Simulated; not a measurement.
Reactions of `[SiH3][O][Sn][Br]`.

Isolated molecules relaxed with PBE0-D4/def2-TZVP; ΔE leaves out vibrations. CCSD(T)/CBS adds triple-zeta CCSD(T) − MP2 to the extrapolated MP2 energy (def2 sets, frozen cores). This one scheme is used for every species, atoms too. For atomizations the MP2-based limit and the directly extrapolated one differ by several kJ/mol either way, and by 10 to 25 for some Ge, Se and Sn compounds, so smaller differences from it don't rank the levels. DFT in def2-TZVPP. Open shells (•) are unrestricted, without spin–orbit coupling. Spin–orbit coupling would lower the free atoms: a little for O, Si; clearly for Br; strongly for Sn. Elements past krypton have def2 core potentials. Bonds to Br, Sn are less sure, by a few kJ/mol each and by 10 to 20 or more in all where they break to atoms, as the def2 sets lack core-valence functions. Scalar relativity is left out up to krypton. One conformer a species, not always the lowest.

| reaction | CCSD(T)/CBS(def2) (eV) |
| --- | --- |
| `[SiH3][O][Sn][Br]` + `O[SiH3]` → `[SiH3][O][Sn][O][SiH3]` + HBr | 0.61 |
| `[SiH3][O][Sn][Br]` + `C[SiH2]N` → `C[SiH2]N[SiH3]` + `[OH][Sn][Br]` | 0.59 |
| `[SiH3][O][Sn][Br]` + HCl → `[Cl][Sn][Br]` + `O[SiH3]` | -0.39 |
| `[SiH3][O][Sn][Br]` → Br• + 3 H• + O• + Si• + Sn• | ? |

(1) Fill in the missing values. (Best estimate.)

Largest T1 diagnostic: 0.016, for `[SiH3][O][Sn][O][SiH3]`.

Answers

(1) The program gave: `[SiH3][O][Sn][Br]` → Br• + 3 H• + O• + Si• + Sn•: +22.96 eV.

Wall times of runs on species here (2 to 13 atoms): PBE0-D4/def2-TZVPP single point (9 runs), 0.2 to 8 s each on 2 to 4 threads, plus one NVIDIA H100 GPU for one of the runs; PBE0-D4/def2-TZVP vibrational analysis (9 runs), 1.5 s to 2 min each on 2 to 4 threads, plus one NVIDIA H100 GPU for one of the runs. They ran on various AMD EPYC, Arm Neoverse and Intel Xeon processors (where recorded). Some hosts and some GPUs were shared, and the program was a development build.
